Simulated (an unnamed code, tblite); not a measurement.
Cost and result up the ladder for ReCp(CO)2(NHMe2) (C₉H₁₂NO₂Re) (25 atoms). The state is a singlet with charge 0. Geometry: PBE-D4/def2-SVP.

| atom | x (Å) | y (Å) | z (Å) |
| --- | --- | --- | --- |
| Re1 | -0.055 | -0.576 | 0.447 |
| C2 | 0.341 | -1.401 | -1.731 |
| C3 | -1.031 | -1.645 | -1.398 |
| C4 | -1.042 | -2.485 | -0.218 |
| C5 | 0.322 | -2.776 | 0.137 |
| C6 | 1.184 | -2.114 | -0.821 |
| H7 | 0.694 | -0.789 | -2.572 |
| H8 | -1.909 | -1.283 | -1.946 |
| H9 | -1.934 | -2.891 | 0.273 |
| H10 | 0.649 | -3.440 | 0.945 |
| H11 | 2.279 | -2.165 | -0.852 |
| C12 | 0.988 | -0.514 | 2.034 |
| O13 | 1.653 | -0.588 | 3.007 |
| C14 | -1.577 | 0.021 | 1.417 |
| O15 | -2.570 | 0.304 | 1.990 |
| N16 | 0.475 | 1.534 | -0.097 |
| C17 | 0.653 | 2.463 | 1.042 |
| C18 | -0.458 | 2.105 | -1.093 |
| H19 | 1.395 | 1.437 | -0.551 |
| H20 | 1.432 | 2.072 | 1.720 |
| H21 | -0.297 | 2.521 | 1.606 |
| H22 | 0.934 | 3.481 | 0.691 |
| H23 | -0.131 | 3.117 | -1.426 |
| H24 | -0.529 | 1.434 | -1.967 |
| H25 | -1.463 | 2.180 | -0.636 |

The unnamed code on 4 threads of AMD EPYC 7R43 on a shared host; xTB runs through tblite. Times are rough, summed over both states, and most runs start from the orbitals of an earlier one. B2PLYP/def2-TZVP serves as the yardstick here, not as an exact answer. Differences are given only for rows in sets of like size (and for xTB, whose basis is part of the method), since another set adds its own error. The other state is a triplet at its own geometry.

In the def2 sets Re takes a core potential; there is no spin–orbit coupling. The xTB rows come from tblite. Correlated methods freeze 12 core orbitals; core or outer-core shells of Re are correlated, in sets that lack core-valence functions. The rows differ in basis, and correlated rows in double-zeta sets carry the largest basis error.

Second-order perturbation terms are unreliable where d shells bring near-degenerate states, and here MP2/def2-SVP lies more than 0.4 eV from the median of the functionals without such a term.

Correlated methods converge slowly with the basis, most of all in double-zeta sets.

xTB has no spin-polarisation term.

```
                          level  functions  wall time
                       GFN2-xTB         69          –
                       GFN1-xTB         81          –
                   MP2/def2-SVP        260       43 s
 PBE-D4/def2-TZVP (with forces)        484       55 s
            r2SCAN-D4/def2-TZVP        484    1.7 min
               B97M-V/def2-TZVP        484    2.6 min
PBE0-D4/def2-TZVP (with forces)        484    2.9 min
               B2PLYP/def2-TZVP        484      3 min
```

(1) Estimate what each level gives for the triplet − singlet (eV).

Results:

(1) 
```tsv
level	triplet − singlet (eV)	difference from B2PLYP/def2-TZVP (eV)	remarks
GFN2-xTB	1.57	-0.91	–
GFN1-xTB	2.05	-0.43	–
MP2/def2-SVP	3.07	–	test for broken spin undecided (singlet)
PBE-D4/def2-TZVP (with forces)	2.21	-0.27	–
r2SCAN-D4/def2-TZVP	2.21	-0.27	–
B97M-V/def2-TZVP	2.30	-0.18	–
PBE0-D4/def2-TZVP (with forces)	2.30	-0.18	–
B2PLYP/def2-TZVP	2.48	0.00	test for broken spin undecided (singlet)
```
